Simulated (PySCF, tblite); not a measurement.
Isomers of C6H8F2O2. All values are computed: GFN2-xTB (tblite) harmonic vibrations without scaling, gas phase. This tight-binding method is rough: wavenumbers can miss measured ones by several per cent, in bad cases by 10 to 20. One conformer each.

Electronic energies: PBE0/pcSseg-1 single points on the GFN2-xTB geometries (PySCF, gas phase).

| SMILES | electronic energy, lowest = 0 (kcal/mol) |
| --- | --- |
| CO[C@@]1(F)COC=C1CF | 15.5 |
| FC(F)O[C@H]1C=COCC1 | 0.0 |
| CCO[C@@]1(F)COC=C1F | 18.6 |
| CC/C(F)=C(/OC)C(=O)F | 5.7 |

Task: How do GFN2-xTB zero-point energies change the relative energies?

Result: 
| SMILES | ZPE (kcal/mol) | of it from modes above 1550 cm⁻¹ | electronic (kcal/mol) | with ZPE, lowest = 0 (kcal/mol) | lowest mode (cm⁻¹) | rings |
| --- | --- | --- | --- | --- | --- | --- |
| FC(F)O[C@H]1C=COCC1 | 84.7 | 36.5 | 0.0 | 0.0 | 29 | 1 |
| CC/C(F)=C(/OC)C(=O)F | 83.1 | 39.5 | 5.7 | 4.1 | 50 | 0 |
| CO[C@@]1(F)COC=C1CF | 83.3 | 36.6 | 15.5 | 14.1 | 49 | 1 |
| CCO[C@@]1(F)COC=C1F | 83.6 | 36.9 | 18.6 | 17.6 | 46 | 1 |

The zero-point energies span 1.6 kcal/mol, from `CC/C(F)=C(/OC)C(=O)F` to `FC(F)O[C@H]1C=COCC1`. The order is unchanged.

Task: And how do the electronic energies of GFN2-xTB itself compare?

Result: `FC(F)O[C@H]1C=COCC1` 0.0; `CC/C(F)=C(/OC)C(=O)F` 14.6; `CO[C@@]1(F)COC=C1CF` 5.0; `CCO[C@@]1(F)COC=C1F` 8.9 kcal/mol, lowest = 0. Against the energies above, taken from the same isomer `FC(F)O[C@H]1C=COCC1`, the largest difference is 10.5 kcal/mol.

Task: What do entropy and thermal enthalpy add at 298.15 K and 1 bar (rigid rotor, harmonic oscillator, one conformer each)?

Result: 
```json
{"SMILES": "FC(F)O[C@H]1C=COCC1", "point group": "C1", "symmetry number": "1", "S (cal/(mol K))": "97.1", "H − H(0) (kcal/mol)": "6.37", "ZPE + H − H(0) − TS (kcal/mol)": "62.1"}
{"SMILES": "CC/C(F)=C(/OC)C(=O)F", "point group": "C1", "symmetry number": "1", "S (cal/(mol K))": "105.2", "H − H(0) (kcal/mol)": "7.60", "ZPE + H − H(0) − TS (kcal/mol)": "59.4"}
{"SMILES": "CO[C@@]1(F)COC=C1CF", "point group": "C1", "symmetry number": "1", "S (cal/(mol K))": "100.0", "H − H(0) (kcal/mol)": "7.00", "ZPE + H − H(0) − TS (kcal/mol)": "60.4"}
{"SMILES": "CCO[C@@]1(F)COC=C1F", "point group": "C1", "symmetry number": "1", "S (cal/(mol K))": "99.4", "H − H(0) (kcal/mol)": "6.94", "ZPE + H − H(0) − TS (kcal/mol)": "60.9"}
```

Wall time of the runs with 18 atoms in the input: PBE0/pcSseg-1 NMR shielding in PySCF (4 runs), 42 to 72 s each. They ran on one thread of various Arm Neoverse processors. The times give a sense of scale. The hosts were shared, so the times are rough.
